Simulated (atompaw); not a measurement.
## PBEsol PAW (atompaw) dataset for gold, scalar-relativistic all-electron reference.

```
Element                 : Au
Generator               : atompaw 4.2.0.5
Type                    : PAW
Functional              : PBEsol
Relativity              : scalar-relativistic
Frozen core             : [Xe] 4f14
Valence charge          : 11
Reference configuration : 5d9 6s0 6p0 (charge +2)
Partial waves           : 6s (bound, empty): rc 2.20 bohr; 6s channel at -0.85 Ry: rc 2.20 bohr; 6p (bound, empty): rc 2.20 bohr; 6p channel at 1.4 Ry: rc 2.20 bohr; 5d (bound): rc 2.10 bohr; 5d channel at -1.15 Ry: rc 2.10 bohr
Local potential         : troulliermartins scheme with l = 3 at 0 Ry, radius 1.90 bohr
Core correction         : smooth core density matched at 1.25 bohr
Augmentation charge     : besselshape compensation charge, radius 2.10 bohr; PAW radius 2.20 bohr; waves and projectors: custom rrkj vanderbiltortho
```

(1) Estimate the cutoffs (Ry, on a coarse ladder) from which the occupation-weighted sum of valence levels, in a spherical-Bessel basis at the reference potential, stays within 10 and 1 mRy of its value at 400 Ry.

(2) What does a ghost test show?

(3) Is the overlap operator S = 1 + Σ q|β⟩⟨β| positive definite (Bessel basis up to 400 Ry)?

Results:

(1) 25 Ry and 40 Ry.

(2) Ghost states, extra bound levels that the all-electron valence spectrum of the same l lacks: s at -80.8 eV, p at -50.4 eV. A true bound ghost makes a file unfit for plane-wave use.

(3) Yes: its lowest eigenvalue is 0.36 (s channel).

Timing: the atompaw run behind this took 16 s (wall time) on one thread (processor not recorded).
